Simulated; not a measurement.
A nudged elastic band was laid between two geometries of CH7AlBN (11 atoms, charge 0, multiplicity 1).

Method: RKS BLYP-D4/STO-3G.

```json
{
 "movable images": "9",
 "climbing image": "yes",
 "spring": "5.0 eV/Å²",
 "optimiser": "quadratic models (default)",
 "start path": "through a guess of the saddle point",
 "force threshold": "0.03 eV/Å",
 "iteration limit": "60",
 "end points": "relaxed"
}
```

Initial state:

```xyz
11
Properties=species:S:1:pos:R:3
C -0.870 1.748 0.280
N -0.502 0.293 0.057
B 0.783 -0.256 -0.059
Al 1.017 -2.261 -0.360
H -1.495 2.131 -0.560
H 0.065 2.341 0.341
H -1.444 1.869 1.229
H -1.378 -0.298 -0.006
H 1.658 0.534 0.033
H -0.203 -3.165 -0.454
H 2.369 -2.935 -0.501
```

Final state:

```xyz
11
Properties=species:S:1:pos:R:3
C -1.003 0.971 0.178
N 0.172 0.013 -0.006
B 1.485 0.517 0.013
Al -0.176 -1.750 -0.243
H -1.658 0.975 -0.725
H -0.634 2.004 0.350
H -1.629 0.668 1.049
H 2.376 -0.244 -0.131
H 1.699 1.666 0.172
H -1.631 -2.148 -0.227
H 0.999 -2.673 -0.430
```

(1) What changes between the two ends?

(2) What energy profile does the band end with?

(3) What is the geometry of the highest image?

Results:

(1) Bonds broken: N2–H8, B3–Al4. Bonds formed: N2–Al4, B3–H8.

(2) It converged. The highest image is number 2 of 0 to 10, 2.59 eV above the first end and 4.32 eV above the last; the last end lies 1.73 eV below the first. Neighbouring images differ by up to 2.4 eV, so the band resolves the path poorly. A vibrational analysis at the climbing image gives one clearly imaginary mode, 1071i cm⁻¹: a first-order saddle point. The orbitals stay closed-shell, which can raise the energy where a bond breaks towards radicals; this wasn't checked here. Limits of this set-up: minimal basis.

```tsv
image	path coordinate (Å)	energy (eV)	N2–H8 (Å)	B3–Al4 (Å)	N2–Al4 (Å)
0	0.00	0.00	1.06	2.04	3.00
1	1.35	0.19	1.05	2.03	2.95
2	2.69	2.59	1.51	2.06	2.97
3	3.67	1.60	2.07	2.13	2.82
4	4.65	0.53	2.14	2.14	2.21
5	5.63	-1.01	2.16	2.24	1.89
6	6.61	-1.51	2.15	2.39	1.83
7	7.59	-1.54	2.16	2.45	1.82
8	8.57	-1.58	2.19	2.66	1.82
9	9.55	-1.69	2.21	2.78	1.82
10	10.53	-1.73	2.22	2.82	1.81
```

(3) 
```xyz
11
Properties=species:S:1:pos:R:3:forces:R:3
C -0.888 1.802 0.058 0.00 0.00 0.00
N -0.742 0.266 -0.118 -0.01 0.00 -0.01
B 0.582 -0.285 0.190 -0.01 0.00 0.01
Al 0.844 -2.218 -0.462 0.00 0.01 0.00
H -1.143 2.196 -0.953 0.00 0.00 0.00
H 0.024 2.317 0.438 0.00 0.00 0.00
H -1.750 2.009 0.731 0.00 0.00 0.00
H -0.346 -0.629 1.036 0.01 0.00 -0.01
H 1.474 0.405 0.547 0.00 0.00 0.01
H -0.090 -3.357 -0.110 0.01 -0.01 0.01
H 2.036 -2.505 -1.357 -0.01 0.00 -0.01
```

Run time: 7.2 min on 1 thread of AMD EPYC 9R14 (Zen 4) (shared host), peak memory 0.19 GiB.
